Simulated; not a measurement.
Input (LC-wPBE/def2-TZVPD):

Input:
```yaml
crystal:
  periodic: [false, false, false]
  atoms:
    - {symbol: C, position_ang: [1.56741911, 0.19226190, -0.24238186]}
    - {symbol: C, position_ang: [0.25541148, 0.08046390, 0.08999925]}
    - {symbol: C, position_ang: [-0.91196046, 0.43794183, 0.72246319]}
    - {symbol: C, position_ang: [-0.97167878, -0.65593163, -0.33290280]}
    - {symbol: H, position_ang: [2.04624097, -0.53299267, -0.89217095]}
    - {symbol: H, position_ang: [2.19702805, 0.97552997, 0.17314871]}
    - {symbol: H, position_ang: [-1.42213992, 1.39605464, 0.69285021]}
    - {symbol: H, position_ang: [-1.16542224, -1.69042698, -0.02450359]}
    - {symbol: H, position_ang: [-1.29085491, -0.47658087, -1.37239106]}
basis:
  gaussian:
    orbitals: def2-TZVPD
hamiltonian:
  xc: {name: LC-wPBE}
total_charge: -1
output: {forces: true}
```

Output:

```
WARN dft: RAYON_NUM_THREADS=4 ignored (pool sized by the plan → 4); use --threads N
Functional definition: LC-wPBE
integrals: 0.09 GiB planned
951 factors; their error is unknown
integrals: 0.13 GiB planned
468 factors; integrals over basis functions are off by at most 2.0e-5 eV
mean field: 1.00 GiB planned
mean field evaluation 1: about -4223.3229 eV, gradient 2.6e1 eV
mean field evaluation 2: about -4224.5082 eV, gradient 1.6e1 eV
mean field evaluation 4: about -4225.1080 eV, gradient 1.2e0 eV
mean field evaluation 8: about -4225.1162 eV, gradient 5.9e-2 eV
mean field evaluation 16: about -4225.0772 eV, gradient 2.1e-4 eV
mean field -4225.07716028 eV, -155.2687217802 hartree, gradient 8.5e-5 eV, S^2 0.000000; 0 other end points of the search recorded, 0 dependent functions left out
the calculation of the forces begins
reference -4225.07716029 eV, -155.2687217804 hartree; 15, 15 occupied and 178, 178 virtual orbitals, 951 factors
Total energy: -4225.07716029 eV, -155.2687217804 hartree
Atom 0 at     1.567419     0.192262    -0.242382 Å, force    -0.237329    -0.004164     0.081655 eV/Å
Atom 1 at     0.255411     0.080464     0.089999 Å, force    -0.066198    -0.050936    -0.035850 eV/Å
Atom 2 at    -0.911960     0.437942     0.722463 Å, force     0.109490    -0.233252    -0.410479 eV/Å
Atom 3 at    -0.971679    -0.655932    -0.332903 Å, force     0.135816     0.219729     0.232264 eV/Å
Atom 4 at     2.046241    -0.532993    -0.892171 Å, force    -0.044158    -0.016088    -0.035168 eV/Å
Atom 5 at     2.197028     0.975530     0.173149 Å, force    -0.036643    -0.001460     0.032062 eV/Å
Atom 6 at    -1.422140     1.396055     0.692850 Å, force     0.044657    -0.045037     0.012858 eV/Å
Atom 7 at    -1.165422    -1.690427    -0.024504 Å, force     0.053514     0.078769     0.021802 eV/Å
Atom 8 at    -1.290855    -0.476581    -1.372391 Å, force     0.040850     0.052438     0.100855 eV/Å
Dipole moment:    -0.023778    -0.053834    -0.355843 e Å
```
